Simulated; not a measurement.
Born–Oppenheimer molecular dynamics of BCl2H5OSi (10 atoms, charge 0, multiplicity 1). It starts at the highest image of a converged band. Of that band: Neighbouring images differ by up to 1.8 eV, so the band resolves the path poorly. A vibrational analysis at the climbing image gives one clearly imaginary mode, 1270i cm⁻¹: a first-order saddle point.

Level of theory: RKS BLYP-D4/6-31G*.

```json
{
 "ensemble": "NVE (velocity Verlet)",
 "time step": "0.5 fs",
 "steps asked": "179",
 "starting velocities drawn for": "100 K",
 "seed": "10223"
}
```

First frame:

```xyz
10
Properties=species:S:1:pos:R:3
B 0.111 0.212 0.228
O -0.091 -0.539 1.610
H -1.061 -0.689 1.722
Cl 1.616 -0.363 -0.597
Cl -1.453 0.233 -0.733
Si 0.520 2.364 0.782
H 1.810 2.588 1.505
H 0.625 2.876 -0.614
H -0.583 3.096 1.486
H 0.082 0.707 1.613
```

(1) How far do the bonds stretch over the last three quarters of this one trajectory? (Pairs bonded in most of those frames.)

Answers

(1) 
| bond | mean (Å) | spread (Å) | shortest | longest |
| --- | --- | --- | --- | --- |
| B1–Cl4 | 1.800 | 0.054 | 1.72 | 1.88 |
| B1–Cl5 | 1.828 | 0.070 | 1.71 | 1.92 |
| B1–Si6 | 2.038 | 0.081 | 1.91 | 2.19 |
| O2–H3 | 0.982 | 0.012 | 0.96 | 1.01 |
| O2–H10 | 0.990 | 0.029 | 0.94 | 1.05 |
| Si6–H7 | 1.497 | 0.009 | 1.48 | 1.51 |
| Si6–H8 | 1.501 | 0.007 | 1.49 | 1.51 |
| Si6–H9 | 1.497 | 0.005 | 1.49 | 1.50 |

Mean temperature of the second half: 544 K. The conserved energy stayed within 0.12 meV per atom of its start (net change -0.018 meV per atom), so the integration is sound. The kinetic energy rose, since the run started high on the potential surface and went downhill. It ends in pieces (BCl2H3Si + H2O), so much of that is their flight and rotation, not heat. A run of 0.089 ps of so small a system gives no equilibrium averages. The orbitals stay closed-shell, which can raise the energy where a bond breaks towards radicals; this wasn't checked here.

Time of the run: 18 min on 2 threads of AMD EPYC 7571, on a shared host, peak memory 0.16 GiB.
